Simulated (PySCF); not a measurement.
Computed structure and properties of [Pb(CH3)3]−

System: [Pb(CH3)3]− (singlet); start: displaced along the imaginary mode (C3). Method: PySCF 2.14.0, RKS PBE0, Pb def2-SVP with ECP60, C def2-SVP, H def2-SVP; non-relativistic Hamiltonian with scalar-relativistic core potentials where named; density fitting; no spin-orbit coupling.

Input of the relaxation:

```python
mol = gto.M(atom='''
Pb    -0.00000     0.00000    -0.04631
C      2.67617    -0.01356     0.25000
H      2.92567     0.49219    -0.80966
H      3.22039     0.54084     0.97192
H      3.10816    -1.03435     0.04629
C     -1.32635     2.32441     0.25000
H     -1.88908     2.28761    -0.80966
H     -2.07857     2.51852     0.97192
H     -0.65830     3.20892     0.04629
C     -1.34983    -2.31086     0.25000
H     -1.03659    -2.77980    -0.80966
H     -1.14181    -3.05936     0.97192
H     -2.44986    -2.17456     0.04629''',
    basis={'Pb': 'def2-SVP', 'C': 'def2-SVP', 'H': 'def2-SVP'},
    ecp={'Pb': 'def2-SVP'},
    charge=-1, spin=0)
mf = dft.RKS(mol, xc='PBE0')
mf.grids.atom_grid = (50, 194)
mf = mf.density_fit()  # fitting sets: Pb def2-universal-JKFIT, C def2-universal-JKFIT, H def2-universal-JKFIT
mf.conv_tol = 1e-08; mf.max_cycle = 55
mf.kernel(dm0)  # dm0: converged density of the start geometry
# quasi-Newton relaxation in Cartesian coordinates to a largest gradient under 0.00045 Eh/bohr, steps kept in the point group
```

Run from Python with OMP_NUM_THREADS=2; the lines above give its settings. Where DIIS fails, smearing, a level shift and second-order steps follow.
It took 2.5 min on 2 threads of Arm Neoverse V1, with other jobs on the host, from the converged density of the start.

Course of the relaxation:

```
step  energy above end (eV)  largest force component within the symmetry (eV/Å)
   0                 2.7753                                               3.363
   1                 1.8891                                               0.898
   2                 1.4756                                               0.429
   3                 1.1403                                               0.886
   4                 0.7961                                               0.668
   5                 0.5408                                               0.394
   6                 0.3803                                               0.585
   7                 0.2635                                               0.397
  29                 0.0008                                               0.040
  30                 0.0005                                               0.051
  31                 0.0004                                               0.047
  32                 0.0001                                               0.037
  33                 0.0001                                               0.026
  34                 0.0000                                               0.003
```
(The steps between are left out.)

Relaxed geometry (C3v):

```xyz
13

Pb    0.0000    0.0000   -1.2694
C     1.9649   -0.0862    0.0528
H     2.6264    0.7708   -0.1664
H     1.6983   -0.0584    1.1235
H     2.5303   -1.0147   -0.1436
C    -0.9078    1.7448    0.0528
H    -1.9807    1.8892   -0.1664
H    -0.7985    1.4999    1.1235
H    -0.3864    2.6986   -0.1436
C    -1.0571   -1.6585    0.0528
H    -0.6457   -2.6599   -0.1664
H    -0.8997   -1.4415    1.1235
H    -2.1439   -1.6839   -0.1436
```

```json
{"contact": "Pb1–C2 (CH3)", "Å": "2.370"}
{"contact": "Pb1–C6 (CH3)", "Å": "2.370"}
{"contact": "Pb1–C10 (CH3)", "Å": "2.370"}
```

On the finer grid (75, 302):

The HOMO is -0.28 eV, the LUMO is 5.50 eV and the dipole about the centre of mass is 1.83 D. The set of Mulliken populations of Pb1 outside the core potential is s 3.79, p 8.00, d 10.08 and the D3(BJ) dispersion energy (not in the energies) is -0.239 eV.

```
atom  Mulliken (e)  Löwdin (e)  spin (e)
 Pb1          0.14        0.02      0.00
  C2         -0.38       -0.33      0.00
  H3          0.00        0.00      0.00
  H4          0.01        0.00      0.00
  H5          0.00        0.00      0.00
  C6         -0.38       -0.33      0.00
  H7          0.00        0.00      0.00
  H8          0.01        0.00      0.00
  H9          0.00        0.00      0.00
 C10         -0.38       -0.33      0.00
 H11          0.00        0.00      0.00
 H12          0.01        0.00      0.00
 H13          0.00        0.00      0.00
```

On the grid (50, 194), as all that follows. Harmonic modes: a minimum; lowest 88 cm⁻¹ (negative: unstable), highest 3128 cm⁻¹, zero-point energy 2.799 eV.

Taking off one CH3 (charge -1, singlet; the rest: singlet) in vacuum, both parts rigid, costs 3.83 eV; the small basis without counterpoise inflates it.

Rigid scan of CH3 along the line from its metal:

| distance to C2 (Å) | energy (eV) |
| --- | --- |
| 2.07 | 0.526 |
| 2.17 | 0.202 |
| 2.27 | 0.044 |
| 2.37 | 0.000 |
| 2.47 | 0.034 |
| 2.57 | 0.119 |
| 2.77 | 0.375 |
| 3.07 | 0.828 |
| 3.47 | 1.381 |
| 3.97 | 1.899 |

One start shape was tried, so this needn't be the lowest isomer.
